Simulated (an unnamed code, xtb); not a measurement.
One start, two levels: H6OSi3, drawn as [SiH3][Si@H]1O[SiH2]1.

```xyz
10

Si    -0.2435     1.5706    -0.8642
Si    -0.0490    -1.3864     1.4344
O      1.3115    -0.9367     0.4825
Si     0.0512    -0.6320    -0.6485
H     -1.3917     1.8271    -1.7460
H     -0.4982     2.1574     0.4598
H      0.9674     2.1710    -1.4431
H     -0.0720    -2.8436     1.6293
H     -0.2714    -0.3976     2.4998
H      0.1956    -1.5297    -1.8039
```
Charge 0, spin multiplicity 1.

With GFN2-xTB (xtb 6.7.1) the first stationary point (minimum) lies 5.43 kcal/mol below the start; the intended bonds are there; point group C1.

Task: What does PBE0/def2-TZVP, restricted (unnamed code) give from the same start?

Result: The same connectivity: the first stationary point (minimum) lies 5.60 kcal/mol below the start; the intended bonds are there; point group C1.
Distances (Å): Si1–Si4 2.336, Si1–H5 1.488, Si1–H6 1.486, Si1–H7 1.488, Si2–O3 1.691, Si2–Si4 2.198, Si2–H8 1.484, Si2–H9 1.484, O3–Si4 1.707, Si4–H10 1.489; angles (°): Si4–Si1–H5 108.4, Si4–Si1–H6 109.7, Si4–Si1–H7 111.2, H5–Si1–H6 109.4, H5–Si1–H7 108.8, H6–Si1–H7 109.3, O3–Si2–Si4 50.0, O3–Si2–H8 114.1, O3–Si2–H9 114.2, Si4–Si2–H8 124.4, Si4–Si2–H9 124.5, H8–Si2–H9 110.6, Si2–O3–Si4 80.6, Si1–Si4–Si2 125.3 (the first ones only).  Bonds are judged by distance (1.2 times the sum of covalent radii, 1.32 for bridging hydrogen, 1.5 where pieces are held stiffly; atoms across a flat four-ring of two O, N, S or halogen bridges, and doubly bridged s-block atoms, are not joined).
